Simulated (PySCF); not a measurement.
C₂H₂O₃Si. Atoms are numbered in the order given.

```xyz
8

O      2.2390     0.0000     0.6538
C      1.1159     0.0000     0.2643
O      0.0000     0.0000     1.1411
C     -1.1159     0.0000     0.2643
O     -2.2390     0.0000     0.6538
Si     0.0000     0.0000    -1.3198
H      0.0000    -1.2319    -2.1419
H      0.0000     1.2319    -2.1419
```

Geometry optimised at TPSSh-D3(BJ)/def2-SVP.

Method: PBE/def2-TZVP (PySCF).

ESP charges are fitted to the potential on shells at 1.4 to 2.0 van der Waals radii. Atomic charges (e):

```tsv
atom	IAO	Mulliken	Löwdin	ESP fit	meta-Löwdin
O1	-0.33	-0.18	0.18	-0.38	-0.32
C2	0.27	0.14	-0.51	0.48	0.29
O3	-0.30	-0.08	0.30	-0.28	-0.29
C4	0.27	0.14	-0.51	0.48	0.29
O5	-0.33	-0.18	0.18	-0.38	-0.32
Si6	0.56	0.09	0.37	-0.01	0.42
H7	-0.06	0.03	-0.01	0.04	-0.03
H8	-0.06	0.03	-0.01	0.04	-0.03
```

Computed Mayer and Wiberg (Löwdin basis) orders of the bonds:
```tsv
bond	Mayer	Wiberg
O1–C2	2.17	2.84
C2–O3	1.00	1.47
O3–C4	1.00	1.47
C4–O5	2.17	2.84
C2–Si6	0.91	1.01
C4–Si6	0.91	1.01
Si6–H7	0.92	0.93
Si6–H8	0.92	0.93
```
